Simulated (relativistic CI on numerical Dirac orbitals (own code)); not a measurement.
**Md CI: sensitivity of the levels to the model**

Base calculation: Dirac-Coulomb-Breit CI, separate exchange-only KLI orbitals for each configuration, a model potential for QED.

Configuration list: 1s, 2s, 2p, 3s, 3p, 3d, 4s, 4p, 4d, 4f, 5s, 5p, 5d, 5f, 5g, 6s, 6p, 6d. Levels of other configurations are missing.

The lowest level and the first level of each name with at least 55 % of one term (blank where a level has no safe partner in the second run):

| Level | Base (eV) | Shift (eV) |
| --- | --- | --- |
| 1s 2S_1/2 | 0 | 0 |
| 2p 2P°_1/2 | 121563 | +350 |
| 2s 2S_1/2 | 121706 | +295 |
| 2p 2P°_3/2 | 128819 | +352 |
| 3p 2P°_1/2 | 146430 | +365 |
| 3s 2S_1/2 | 146472 | +348 |
| 3d 2D_3/2 | 148590 | +370 |
| 3p 2P°_3/2 | 148595 | +365 |
| 3d 2D_5/2 | 149105 | +369 |
| 4p 2P°_1/2 | 154797 | +368 |
| 4s 2S_1/2 | 154815 | +361 |
| 4d 2D_3/2 | 155694 | +370 |
| 4p 2P°_3/2 | 155696 | +368 |
| 4f 2F°_5/2 | 155913 | +370 |
| 4d 2D_5/2 | 155913 | +369 |
| 4f 2F°_7/2 | 156016 | +370 |
| 5p 2P°_1/2 | 158535 | +369 |
| 5s 2S_1/2 | 158544 | +366 |
| 5d 2D_3/2 | 158987 | +370 |
| 5p 2P°_3/2 | 158988 | +369 |
| 5f 2F°_5/2 | 159099 | +370 |
| 5d 2D_5/2 | 159099 | +370 |

(1) One thing was changed in a second run, which moved the levels as shown. Which?
A. Breit term removed
B. configuration mixing switched off
C. non-relativistic limit
D. QED terms removed

Results:

(1) D. QED terms removed. QED shifts follow the density of s (and p1/2) electrons at the nucleus, so configurations move by their count of such electrons; where none moves, the smaller shifts of p3/2 electrons and of j = l + 1/2 against j = l − 1/2 set the pattern.

Cost: of two timed runs behind this, the shorter took 0.16 s of wall time and the longer 0.93 s, on one thread (processor not recorded).
